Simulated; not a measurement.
A set of 12 reactions (group exchange), with CCSD(T)/CBS values in kJ/mol:

```tsv
reaction	ΔE
`C=C[SiH]([SiH3])[SiH3]` + `OC(F)F` → `[SiH3][SiH2][SiH3]` + `C=CC(O)(F)F`	17.2
`B[SiH2]Br` + `OCF` → `B[SiH2]C(O)F` + HBr	122.2
`BC(=C)Cl` + `C/N=C/[SeH]` → `BC/N=C/[SeH]` + `C=CCl`	27.1
`[AsH2]CB1CC1` + `C=C[SiH3]` → `C=C[SiH2][AsH2]` + `CB1CC1`	-43.5
`[CH3][Al]([CH3])[SeH]` + `C#C` → `C#C[SeH]` + `[CH3][AlH][CH3]`	181.9
`[NH2][AlH][NH2]` + `CS[SiH3]` → `CS[SiH2][AlH][NH2]` + NH₃	81.6
`[CH3][AlH][SiH2][SnH3]` + `[AlH3]` → `[CH3][AlH][SiH2][AlH2]` + `[SnH4]`	19.0
`[OH][Zr]([OH])([Cl])[Br]` + `c1ccccc1` → `[OH][Zr]([OH])([Cl])[c]1ccccc1` + HBr	202.4
`COC#C[SiH3]` + `C[O][Zn][O][SiH3]` → `[SiH3][O][Zn][O][SiH3]` + `CC#COC`	-142.6
`F[Si](F)(F)O[Si](Cl)(Cl)Cl` + `FBF` → `FB(F)[Si](F)(F)F` + `O[Si](Cl)(Cl)Cl`	163.8
`CO[Si]F` + `CCC(=O)N(C)C` → `CN(C)[Si]F` + `CCC(=O)OC`	29.2
`O[SiH](I)CF` + `CC#CNC` → `C[SiH](O)I` + `CNC#CCF`	-31.7
```

Program: an electronic-structure code. Geometries: PBE0-D4/def2-TZVP. ΔE: electronic, gas phase. CCSD(T)/CBS is the MP2 limit (def2-TZVPP, def2-QZVPP) plus CCSD(T) − MP2 in def2-TZVPP, frozen cores. This one scheme is used for every species. Double bonds are as drawn, so ΔE can hold a change between cis and trans. DFT in def2-TZVPP. B3LYP here is the variant with VWN-RPA as its local correlation; programs differ in this. def2 core potentials past Kr. For As, Br, I, Se, Sn, Zr outer-core shells are correlated without core-valence functions, which leaves a few kJ/mol of doubt a bond. Scalar relativity is left out up to krypton. Each species was taken in one conformer, which may not be the lowest.

Task: Give the mean, mean absolute and largest difference (level minus CCSD(T)/CBS, kJ/mol) for: ωB97X-V, ωB97M-V, PBE, PBE0, B3LYP, HF/def2-TZVPP, MP2/def2-TZVPP, CCSD/def2-TZVPP, CCSD(T)/def2-TZVPP, HF/def2-QZVPP, MP2/def2-QZVPP, SCS-MP2/def2-QZVPP, MP2/CBS(def2), CCSD/CBS(def2). (Estimate.)

Result: The calculation gave: 
```
             level  mean  mean absolute  largest
           ωB97X-V  -2.8            4.3    -10.2
           ωB97M-V  -1.2            3.4     -6.1
               PBE  -7.2           10.5    -35.7
              PBE0  -4.5            7.4    -20.3
             B3LYP  -1.8            5.7    -13.2
     HF/def2-TZVPP   5.1           10.0     28.2
    MP2/def2-TZVPP   1.4            3.9      7.5
   CCSD/def2-TZVPP  -1.0            2.7     -6.2
CCSD(T)/def2-TZVPP  -1.6            2.9     -7.3
     HF/def2-QZVPP   5.5           10.5     28.6
    MP2/def2-QZVPP   2.4            4.1      8.5
SCS-MP2/def2-QZVPP   2.2            4.0     11.5
     MP2/CBS(def2)   3.0            4.2      8.4
    CCSD/CBS(def2)   0.7            2.1      4.1
```

The largest T1 diagnostic in the set is 0.016, for `C[O][Zn][O][SiH3]` (customary mark 0.02).

CCSD(T)/CBS is a level of theory with its own doubt, and the functionals carry their triple-zeta basis error, so these figures describe this set and don't rank the functionals.

Wall times of runs on species here (2 to 18 atoms): PBE0-D4/def2-TZVPP single point (47 runs), 0.35 to 6.5 s each on 2 to 4 threads, plus one NVIDIA H100 GPU for 7 of the runs; wB97X-V/def2-TZVPP single point (47 runs), 0.85 to 17 s each on 2 to 4 threads, plus one NVIDIA H100 GPU for 7 of the runs; wB97M-V/def2-TZVPP single point (47 runs), 1.1 to 24 s each on 2 to 4 threads, plus one NVIDIA H100 GPU for 7 of the runs; MP2/def2-QZVPP single point (37 runs), 3.2 to 48 s each on 2 to 4 threads, plus one NVIDIA H100 GPU for 6 of the runs; PBE0-D4/def2-TZVP relaxation (47 runs), 1.1 s to 2.2 min each on 2 to 4 threads, plus one NVIDIA H100 GPU for 8 of the runs; PBE0-D4/def2-TZVP vibrational analysis (31 runs), 3.5 s to 3 min each on 2 to 4 threads, plus one NVIDIA H100 GPU for 4 of the runs. They ran on various AMD EPYC, Arm Neoverse and Intel Xeon processors (where recorded). Some hosts and some GPUs were shared, so the times are rough. The program was a development build.
